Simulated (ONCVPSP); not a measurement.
# PBE ONCV dataset for Cu, scalar-relativistic all-electron reference.

| Quantity | Value |
| --- | --- |
| Element | copper |
| Generator | ONCVPSP 4.0.1 |
| Type | optimised norm-conserving Vanderbilt (ONCV) |
| Functional | PBE |
| Relativity | scalar-relativistic |
| Frozen core | [Ne] 3s2 |
| Valence charge | 17 |
| Reference configuration | 3p6 3d10 4s1 |
| Partial waves | 4s: rc 2.25 bohr, ncon 3, nbas 6, qcut 2.7 1/bohr, 2 projectors, debl 3.4 Ha; 3p: rc 0.95 bohr, ncon 4, nbas 7, qcut 16.1 1/bohr, 1 projector; 3d: rc 1.40 bohr, ncon 5, nbas 10, qcut 11.7 1/bohr, 2 projectors, debl 1.1 Ha |
| Local potential | polynomial inside 0.95 bohr (lpopt 5, dvloc0 2 Ha) |
| Core correction | polynomial model core, fcfact 0.75 |

All-electron outer shells of the reference configuration (PBE, scalar-relativistic, ld1.x):

```json
{"shell": "3s", "level (eV)": "-114.70", "outermost node (bohr)": "0.29", "outermost maximum (bohr)": "0.61"}
{"shell": "3p", "level (eV)": "-72.14", "outermost node (bohr)": "0.26", "outermost maximum (bohr)": "0.62"}
{"shell": "3d", "level (eV)": "-5.04", "outermost node (bohr)": "–", "outermost maximum (bohr)": "0.60"}
{"shell": "4s", "level (eV)": "-4.61", "outermost node (bohr)": "0.89", "outermost maximum (bohr)": "2.27"}
```

Problem. Estimate the cutoffs (Ha) at which the residual kinetic energy of the hardest occupied pseudo-wave falls to 1 and 0.1 mHa per electron.

Solution. 56 Ha and 80 Ha.

Problem. Does the potential have ghost states?

Solution. No bound ghost flagged; GHOST(+) flagged for s at 20.8 eV.

Its largest configuration-test error is -30 meV (3p6 3d9 4s0). 1 of 4 tests not solved or not reliable.

Timing: the ONCVPSP run behind this took 3.3 s of wall time on one thread (processor not recorded).
